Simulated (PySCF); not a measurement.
Input for PySCF:
```python
from pyscf import gto, scf, cc

mol = gto.M(
    atom='''
O    -0.996704   -0.486791   -0.020502
C     0.162609    0.529378   -0.007031
O     1.224370    0.115755    0.112384
H    -0.703626   -1.428893   -0.052034
H    -0.301851    1.512574   -0.077054
H    -1.791505   -0.291660   -0.563782
''',
    basis='6-31g',
    charge=1,
    spin=0,
    verbose=4,
)

mf = scf.RHF(mol)
mf.kernel()

mycc = cc.CCSD(mf, frozen=3)
mycc.kernel()
print('E(CCSD) = %.10f' % mycc.e_tot)
mf.analyze()
```

Problem. Estimate the MP2 correlation energy that CCSD/6-31G (PySCF) returns for this input.

Solution. -0.3471 Eh

Problem. What T1 diagnostic does CCSD/6-31G give?

Solution. 0.017

Problem. What is the computed number of basis functions (CCSD/6-31G)?

Solution. 33

Problem. Estimate the SCF-reference HOMO-LUMO gap that CCSD/6-31G returns for this input.

Solution. 17.84 eV

Problem. Estimate the nuclear repulsion energy that CCSD/6-31G returns for this input.

Solution. 75.6051 Eh

Problem. What is the computed coupled-cluster correlation energy (without the perturbative part) (CCSD/6-31G)?

Solution. -0.3531 Eh
